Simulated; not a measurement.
Coulomb parameter of the 3d shell of the copper ion Cu2+ in the model configuration [Ar] 3d8 4s1, as a second difference U = [E(n + 0.25) + E(n - 0.25) - 2 E(n)] / (0.25)^2 with all orbitals relaxed. "Bare": the charge of the atom changes with n. "Screened": the 4s shell takes up the change at fixed total charge, which measures U(3d,3d) + U(4s,4s) - 2 U(3d,4s). Method: scalar-relativistic Kohn-Sham, SCAN, spin-unpolarised, spherical densities, finite nucleus; meta-GGA in the generalised Kohn-Sham scheme; Fermi nuclear charge, rms radius 3.8823 fm; computed with a radial shooting solver on a logarithmic mesh with Libxc functionals. Estimate both.

Answer. U(bare) = 19.013 eV, U(screened by 4s) = 4.321 eV, against the Slater integral F0(3d,3d) = 29.085 eV with frozen orbitals.

Timing: 5 timed runs behind this needed 0.08 to 0.14 s of wall time each (median 0.09 s), on one thread (processor not recorded).
